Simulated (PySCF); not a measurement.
Which functional comes closest?

Molecule: `CC(C)(C)[N+](=O)[O-]`, C₄H₉NO₂.

Numbering as in the mapped SMILES `[CH3:1][C:2]([CH3:3])([CH3:4])[N+:5](=[O:6])[O-:7]`; H(Xn) means a hydrogen on atom n.

Geometry PBE0-D3(BJ)/def2-SVP throughout; GIAO in PySCF 2.14, gas phase, one conformer, non-relativistic; equivalent atoms averaged; basis pcSseg-1.

Reference values (measured; solution, not stated per compound (mostly CDCl3 or CCl4); Pretsch, Buehlmann, Badertscher, Structure Determination of Organic Compounds, 4th ed. (2009)): δ(C2) = 85.2 ppm, δ(C1/C3/C4) = 26.9 ppm, δ(H(C1)/H(C3)/H(C4)) = 1.59 ppm. Computed shifts are taken against TMS, calculated as an isolated molecule at each level.

How do the functionals BP86, OPBE, B97-D, mPW1PW91, wB97X-D, LC-wPBE perform against the reference? Times are CPU seconds on 1 thread of an Intel Xeon 6975P-C, shared host; the GGAs took longer than the global hybrids here, which isn't the general rule, and the cause wasn't traced.

Results:


| functional | kind | C2 | C1/C3/C4 | H(C1)/H(C3)/H(C4) | mean abs. error C | abs. error H | core-s |
| --- | --- | --- | --- | --- | --- | --- | --- |
| BP86 | GGA | 84.4 | 30.5 | 1.51 | 2.2 | 0.08 | 19 |
| OPBE | GGA | 78.7 | 28.4 | 1.47 | 4.0 | 0.12 | 20 |
| B97-D | GGA | 82.9 | 29.9 | 1.52 | 2.6 | 0.07 | 19 |
| mPW1PW91 | global hybrid | 82.8 | 29.3 | 1.49 | 2.4 | 0.10 | 12 |
| wB97X-D | range-separated hybrid | 83.2 | 29.4 | 1.48 | 2.2 | 0.11 | 15 |
| LC-wPBE | range-separated hybrid | 82.0 | 28.4 | 1.46 | 2.4 | 0.13 | 23 |

For $^{13}$C the closest is BP86 (2.2 ppm, with wB97X-D, LC-wPBE, mPW1PW91 practically level) and the furthest OPBE (4.0 ppm).

For $^{1}$H the closest is B97-D (0.07 ppm, with BP86 practically level) and the furthest LC-wPBE (0.13 ppm). One molecule is a small sample, and vibrational and solvent effects are absent from the calculation.
